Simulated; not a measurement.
Reading a saddle point

A first-order saddle point of BSiH5Cl2O, closed shell, PBE0-D4/def2-TZVP, with one imaginary mode of 248i cm⁻¹:

```tsv
atom	x (Å)	y (Å)	z (Å)
B1	-1.0044	0.0202	-0.5946
O2	-0.1340	-1.1225	-0.2734
Cl3	-0.7401	0.6557	-2.2661
Cl4	-2.7037	-0.1538	-0.0572
Si5	0.9043	0.2280	0.7908
H6	-0.4938	0.9393	0.2211
H7	2.0974	-0.1629	0.0033
H8	1.2115	1.6310	1.2146
H9	0.5957	-0.5235	2.0204
H10	0.2673	-1.5116	-1.0589
```

Basis: def2-TZVPP and def2-QZVPP; cores frozen in the correlated methods. Extrapolation: Hartree–Fock as exp(−7.88 √X), correlation as X^−2.97.

Q: Which contacts change along the imaginary mode, and what lies on either side? (A judgement: the text doesn't fix the answer.)

A: The calculation gives: The step is BHCl₂O ([OH][B]([Cl])[Cl]) + SiH₄ → BHCl₂ ([Cl][BH][Cl]) + SiH₄O ([OH][SiH3]) (still joined by a long B–O bond), with the molecules in contact on both sides. Shortening one way: B1–H6, O2–Si5; lengthening the same way: B1–O2, Si5–H6.
| pair | one side (Å) | saddle (Å) | other side (Å) |
| --- | --- | --- | --- |
| B1–H6 | 3.02 | 1.33 | 1.20 |
| O2–Si5 | 3.47 | 2.01 | 1.72 |
| B1–O2 | 1.34 | 1.47 | 1.61 |
| Si5–H6 | 1.48 | 1.67 | 2.68 |

Q: Which side is lower, and how far does the saddle lie above each? (To be estimated.)

A: By the calculation: The side with B1–O2, Si5–H6 short is lower by 11.6 kJ/mol; the saddle lies 98.2 kJ/mol above it and 86.6 kJ/mol above the other (CCSD(T) at an estimated basis limit (MP2 extrapolated from triple and quadruple zeta, plus CCSD(T) − MP2 in triple zeta); electronic energies).

T1 diagnostic: at most 0.012.

Ligand swaps between two centres remove the fluorinated layer in thermal atomic layer etching, and scramble precursors in the gas phase.

Labels in which every atom is bracketed show which atoms are joined, not bond orders.

For scale, one of the runs: CCSD(T)/def2-TZVPP, 258 basis functions, launched by `dft run in.yaml --threads 8 --pin off --events-out ev --progress --plain --max-ram 19148MiB`. The run took 20 s on 8 CPU threads of an Intel Xeon 6975P-C (shared host), with 6.3 GiB of host memory at its peak.
